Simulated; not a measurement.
Input:

Input:
```yaml
crystal:
  periodic: [false, false, false]
  atoms:
    - {symbol: Cu, position_ang: [-0.00000000, -0.00000000, -0.40395224]}
    - {symbol: F, position_ang: [0.00000000, 0.00000000, 1.30162387]}
basis:
  gaussian:
    orbitals: def2-TZVPD
hamiltonian:
  xc: {name: B2GP-PLYP}
total_charge: 1
magnetization: {spin_polarized: true, initial_magnetization: 1}
correlation: {electrons: outside_noble_gas}
```

**Question.** What final total energy does it print?

**Answer.** -1739.52618 Eh (B2GP-PLYP/def2-TZVPD). The basis has 88 functions.

The spin state was set by rule; other spins were not relaxed.
